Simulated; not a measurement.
One change: `[GeH3][C]1=N[SiH2]1` becomes `SC1=N[SiH2]1`.

PBE0-D4/def2-TZVP geometries, multiplicity 1. Each molecule was computed in one conformer, which needn't be the lowest.

Scalar relativity is left out up to krypton.

| property | `[GeH3][C]1=N[SiH2]1` |
| --- | --- |
| LUMO energy (ωB97M-V/def2-TZVPP) / eV | 1.20 |
| size of the dipole moment (ωB97M-V/def2-TZVPP) / D | 1.80 |
| LUMO energy (PBE0/def2-TZVPP) / eV | -1.06 |
| HOMO–LUMO gap (PBE0/def2-TZVPP) / eV | 5.30 |
| size of the dipole moment (PBE/def2-TZVPP) / D | 1.60 |
| HOMO energy (PBE/def2-TZVPP) / eV | -5.30 |

(1) What does the change do to each property? (Best estimate.)

Answers

(1) Computed: 
```tsv
property	`SC1=N[SiH2]1`	shift
LUMO energy (ωB97M-V/def2-TZVPP) / eV	1.02	-0.18
size of the dipole moment (ωB97M-V/def2-TZVPP) / D	1.28	-0.52
LUMO energy (PBE0/def2-TZVPP) / eV	-0.75	0.31
HOMO–LUMO gap (PBE0/def2-TZVPP) / eV	6.19	0.89
size of the dipole moment (PBE/def2-TZVPP) / D	1.01	-0.59
HOMO energy (PBE/def2-TZVPP) / eV	-5.76	-0.46
```

With PBE0 the HOMO falls by 0.58 eV and the LUMO rises by 0.31 eV, so the gap widens by about 0.89 eV. PBE moves the HOMO by -0.46 eV and ωB97M-V by -0.66 eV. The zero-point energy changes by -35.0 kJ/mol with -6 modes. Dipoles are sizes alone; their direction can turn.

Positive LUMOs are unbound, so they and the gaps depend on the basis.

Wall-clock times of runs on species here (7 to 9 atoms): PBE0-D4/def2-TZVPP single point (2 runs), 2.9 to 4 s each; B97M-V/def2-TZVPP single point (2 runs), 8 s each; PBE0-D4/def2-TZVP relaxation (2 runs), 25 to 44 s each; PBE0-D4/def2-TZVP vibrational analysis (2 runs), 94 s to 2.6 min each. They ran on 2 to 4 threads of Arm Neoverse V1 (where recorded). Some hosts were shared with other jobs. The program was a development build.
